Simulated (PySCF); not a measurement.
NICS in isomers of [C7H11NP]+.

NICS is the negative of the GIAO shielding at a point without a nucleus: at the ring centre (0) and 1 Å above and below it (1); zz is the component along the ring normal. Level: GIAO PBE0/pcSseg-1 (PySCF, non-relativistic, gas phase) on the GFN2-xTB geometries, one conformer each. Atom numbers follow the mapped SMILES.

Question: Order these rings by mean NICS(1)zz, lowest (most negative) first (ppm).
A. ring C2–C3–P4–C8–C9 in `[CH3:1][C:2]1=[CH:3][P@H+:4]([CH2:5][C:6]#[N:7])[CH2:8][CH2:9]1` (charge +1)
B. ring C4–C5–C6–C7–C8–N9 in `[CH3:1][PH+:2]([CH3:3])[c:4]1[cH:5][cH:6][cH:7][cH:8][n:9]1` (charge +1)
C. ring C2–C3–C4–C5–C8–C9 in `[CH3:1][c:2]1[cH:3][cH:4][c:5]([PH2+:6][NH2:7])[cH:8][cH:9]1` (charge +1)

Answer: B (-27.9), C (-26.6), A (-5.2).

```csv
SMILES,ring,NICS(0),NICS(1),NICS(1)zz,HOMA,rms pucker (Å),ring atoms with four or more neighbours
C[PH+](C)c1ccccn1,6-membered ring with N; formal bonds all aromatic,-7.2,-11.2,-27.9,0.99,0.00,0
Cc1ccc([PH2+]N)cc1,6-membered carbocycle; formal bonds all aromatic,-7.8,-10.9,-26.6,0.98,0.00,0
CC1=C[P@H+](CC#N)CC1,"5-membered ring with P; formal bonds 1 double, 4 single",-4.2,-4.5,-5.2,–,0.08,3
```

NICS(0) gives another order. The isotropic NICS(1) gives the same order. HOMA uses Krygowski's 1993 parameters; it is left out where a ring has a four-coordinate atom, a triple bond, no multiple bond or a kind of bond without parameters. NICS(1) and NICS(1)zz are means over the two faces.

Timing: 3 timed runs behind this (PBE0/pcSseg-1 NMR shielding; inputs of 20 atoms) took 50 s to 2 min of wall time each, on one thread of Arm Neoverse V1 (where recorded). Some hosts were shared with other jobs, which can slow a run.
